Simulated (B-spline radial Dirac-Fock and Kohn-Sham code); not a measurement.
Calculated with a radial finite-basis atomic code, using independent-particle rates on relativistic LDA orbitals of the hole state (multipoles up to L = 3, Coulomb Auger matrix elements, transition energies from Dirac-Fock). Free neutral atoms.

Question: Order these holes by natural width, smallest first.
A. V L2 (2p1/2)
B. C K (1s)
C. Au M4 (3d3/2)
D. Cm M5 (3d5/2)
E. Tc L3 (2p3/2)

Answer: B (0.0663 eV), A (0.289 eV), E (1.79 eV), C (2.39 eV), D (4.17 eV).
